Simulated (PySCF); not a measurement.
Compound: [Cu(C2H2)2]+, C4H4Cu (charge +1 and singlet state).
SMILES: `[CH]1#[CH]->[Cu+]<-12<-[CH]#[CH]->2`

The closed-shell ground state was solved at several levels (PySCF, density fitting, gas phase, non-relativistic). Isolated species at its PBE0-D3(BJ)/def2-SVP geometry, gas phase.

```json
{"level": "PBE/pcSseg-1 (pcSseg-2 on Cu)", "basis functions": "161", "total energy (Eh)": "-1794.5817", "HOMO (eV)": "-12.08", "LUMO (eV)": "-7.15", "gap (eV)": "4.93"}
{"level": "wB97X-D/def2-SVPD", "basis functions": "146", "total energy (Eh)": "-1794.6388", "HOMO (eV)": "-15.67", "LUMO (eV)": "-4.39", "gap (eV)": "11.28"}
{"level": "PBE0/pcSseg-1 (pcSseg-2 on Cu)", "basis functions": "161", "total energy (Eh)": "-1794.5725", "HOMO (eV)": "-13.68", "LUMO (eV)": "-6.07", "gap (eV)": "7.61"}
{"level": "PBE/pcJ-1 (pcSseg-1 on Cu)", "basis functions": "193", "total energy (Eh)": "-1794.3928", "HOMO (eV)": "-12.03", "LUMO (eV)": "-7.10", "gap (eV)": "4.93"}
```

(1) Estimate the row for B3LYP/pcSseg-1 (pcSseg-2 on Cu), a basis of 161 functions; the other rows only guide the guess.

(2) In the pcSseg-1 (pcSseg-2 on Cu) basis, how does the gap go with the fixed share of exact exchange?

## Answers

(1) Total energy -1795.0759 Eh, HOMO -13.43 eV, LUMO -6.31 eV, gap 7.12 eV.

(2) PBE (0 %) 4.93 eV; B3LYP (20 %) 7.12 eV; PBE0 (25 %) 7.61 eV. Each rise in the share widens the gap here.

wB97X-D is run here without its empirical dispersion term; that term would change no orbital, density or response property at a fixed geometry.

Wall-clock times with 9 atoms in the input: B3LYP/pcSseg-1 Cu:pcSseg-2 NMR shielding, 15 s; PBE0/pcSseg-1 Cu:pcSseg-2 NMR shielding, 23 s; PBE/pcSseg-1 Cu:pcSseg-2 NMR shielding, 25 s; PBE/pcJ-1 Cu:pcSseg-1 indirect spin-spin coupling, 35 s; TDDFT wB97X-D/def2-SVPD, 1.8 min. They ran on one thread of Arm Neoverse V1. The times give a sense of scale, and aren't a controlled comparison. The hosts were shared with other jobs, which can slow a run.
